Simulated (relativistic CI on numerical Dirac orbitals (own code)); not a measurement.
Computed by Dirac-Coulomb-Breit CI, separate exchange-only KLI orbitals for each configuration, model QED (radiative potential, 1s self-energy scaled to tabulated hydrogen-like ionisation energies), unscaled Slater integrals (own radial code, finite nucleus).

CI space (outside the closed core [Ar] 3d10): 4s2 4p2, 4s2 4p 4d, 4s 4p3, 4s2 4d2, 4p4, 4s2 4p 4f, 4s 4p2 4d, 4s2 4f2, 4s 4p2 4f, 4p2 4d2, 4s2 4d 4f, 4s 4p 4d2, 4p3 4d, 4p2 4f2, 4s 4p 4d 4f, 4p3 4f, 4s 4p 4f2, 4p2 4d 4f, 4s2 4d 5s, 4s2 4p 5s, 4s2 4f 5s, 4s2 4p 5p, 4s 4p 4d 5s, 4p3 5s, 4s2 4p 5d, 4s 4p2 5s, 4s 4p 4f 5s, 4s2 4p 5f, 4p2 4d 5s, 4s2 4p 5g, 4s 4p2 5p, 4p2 4f 5s, 4s2 5s2, 4s 4p2 5d, 4s 4p2 5f, 4s2 4p 6s. Levels of other configurations are missing.

At this charge energies of transitions that change n are usually good to better than 1 %, and those within a shell (Δn = 0) to a few per cent.

Outline of the computed level scheme of Cm LXV. Lowest level of each configuration: 4s2 4p2 3P_0 at 0.00 eV; 4s 4p3 3P°_2 at 546.80 eV; 4s2 4p 4d 3F°_2 at 620.43 eV; 4s 4p2 4d 3D_1 at 782.11 eV; 4s2 4p 4f 3G_3 at 964.14 eV; 4p4 3P_2 at 1121.06 eV; 4s 4p2 4f 3F°_2 at 1127.39 eV.

Some strong electric-dipole decays among the lowest 45 levels: 4s2 4p 4d 3D°_1 → 4s2 4p2 3P_0 (1.3e+13 s⁻¹); 4s2 4p 4d 3P°_0 → 4s2 4p2 3P_1 (9.2e+12 s⁻¹); 4s2 4p 4d 3P°_1 → 4s2 4p2 3P_1 (8.5e+12 s⁻¹); 4s2 4p 4d 3F°_3 → 4s2 4p2 1D_2 (7.7e+12 s⁻¹); 4s2 4p 4d 3D°_2 → 4s2 4p2 1D_2 (6.9e+12 s⁻¹); 4s 4p3 1D°_2 → 4s2 4p2 1D_2 (6.1e+12 s⁻¹); 4s 4p3 3S°_1 → 4s2 4p2 1D_2 (5.5e+12 s⁻¹); 4p4 1S_0 → 4s 4p3 3D°_1 (4.7e+12 s⁻¹).

LS names give the leading component of a level, which can be under half, so a name can repeat, a term be missing and a line seem to break the LS rules.

The run behind this took 3.2 s of wall time on one thread (processor not recorded).
